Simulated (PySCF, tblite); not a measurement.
Parent: `[CH3:1][C@H:2]([SiH3:3])[C:4](=[S:5])[CH2:6][F:7]` with C1–C2–C4–S5 23°, C2–C4–C6–F7 1°, C4H9FSSi.

Computed geometry: GFN2-xTB, gas phase. One conformer each, not checked by frequencies here.

```tsv
coordinate of the parent	value
C1–C2	1.521 Å
C2–Si3	1.946 Å
C2–C4	1.461 Å
C4=S5	1.634 Å
C4–C6	1.501 Å
C6–F7	1.373 Å
C1–C2–Si3	109.8°
C1–C2–C4	113.9°
Si3–C2–C4	106.7°
C2–C4–S5	124.2°
C2–C4–C6	118.5°
S5–C4–C6	117.2°
C4–C6–F7	113.1°
```

Task: How does the shared frame change in `[CH3:1][C@:2]([SiH3:3])([CH2:4][F:5])[C:6](=[S:7])[CH2:8][F:9]` with C1–C2–C4–F5 -68°, C1–C2–C6–S7 -25°, C2–C6–C8–F9 41°, C5H10F2SSi? Atoms pair as C1 = C1, C2 = C2, Si3 = Si3, C4 = C6, S5 = S7, C6 = C8, F7 = F9 (parent first).

Result: 
```json
{"parent": "C1–C2", "relative": "C1–C2", "value in the relative": "1.530 Å", "change": "+0.009"}
{"parent": "C2–Si3", "relative": "C2–Si3", "value in the relative": "1.952 Å", "change": "+0.006"}
{"parent": "C2–C4", "relative": "C2–C6", "value in the relative": "1.474 Å", "change": "+0.013"}
{"parent": "C4=S5", "relative": "C6=S7", "value in the relative": "1.632 Å", "change": "-0.002"}
{"parent": "C4–C6", "relative": "C6–C8", "value in the relative": "1.502 Å", "change": "+0.001"}
{"parent": "C6–F7", "relative": "C8–F9", "value in the relative": "1.377 Å", "change": "+0.004"}
{"parent": "C1–C2–Si3", "relative": "C1–C2–Si3", "value in the relative": "107.6°", "change": "-2.2"}
{"parent": "C1–C2–C4", "relative": "C1–C2–C6", "value in the relative": "111.9°", "change": "-2.0"}
{"parent": "Si3–C2–C4", "relative": "Si3–C2–C6", "value in the relative": "105.9°", "change": "-0.8"}
{"parent": "C2–C4–S5", "relative": "C2–C6–S7", "value in the relative": "123.2°", "change": "-1.0"}
{"parent": "C2–C4–C6", "relative": "C2–C6–C8", "value in the relative": "120.0°", "change": "+1.5"}
{"parent": "S5–C4–C6", "relative": "S7–C6–C8", "value in the relative": "116.8°", "change": "-0.4"}
{"parent": "C4–C6–F7", "relative": "C6–C8–F9", "value in the relative": "113.2°", "change": "+0.1"}
```

Of the parent's bonds, C2–C4 changes most (+0.013 Å). Bonds of the relative outside the shared frame: C2–C4 1.525, C4–F5 1.379 Å. Point group C1 → C1.

Task: How does the shared frame change in `[CH3:1][C:2]([CH3:3])([SiH3:4])[C:5](=[S:6])[CH2:7][F:8]` with C1–C2–C5–S6 -23°, C2–C5–C7–F8 39°, C5H11FSSi? Atoms pair as C1 = C1, C2 = C2, Si3 = Si4, C4 = C5, S5 = S6, C6 = C7, F7 = F8 (parent first).

Result: 
| parent | relative | value in the relative | change |
| --- | --- | --- | --- |
| C1–C2 | C1–C2 | 1.529 Å | +0.008 |
| C2–Si3 | C2–Si4 | 1.958 Å | +0.012 |
| C2–C4 | C2–C5 | 1.468 Å | +0.007 |
| C4=S5 | C5=S6 | 1.637 Å | +0.003 |
| C4–C6 | C5–C7 | 1.503 Å | +0.002 |
| C6–F7 | C7–F8 | 1.375 Å | +0.002 |
| C1–C2–Si3 | C1–C2–Si4 | 107.1° | -2.7 |
| C1–C2–C4 | C1–C2–C5 | 111.6° | -2.3 |
| Si3–C2–C4 | Si4–C2–C5 | 105.2° | -1.5 |
| C2–C4–S5 | C2–C5–S6 | 123.5° | -0.7 |
| C2–C4–C6 | C2–C5–C7 | 120.5° | +2.0 |
| S5–C4–C6 | S6–C5–C7 | 116.0° | -1.2 |
| C4–C6–F7 | C5–C7–F8 | 113.9° | +0.8 |

Of the parent's bonds, C2–Si3 changes most (+0.012 Å). Bonds of the relative outside the shared frame: C2–C3 1.530 Å. Point group C1 → C1.
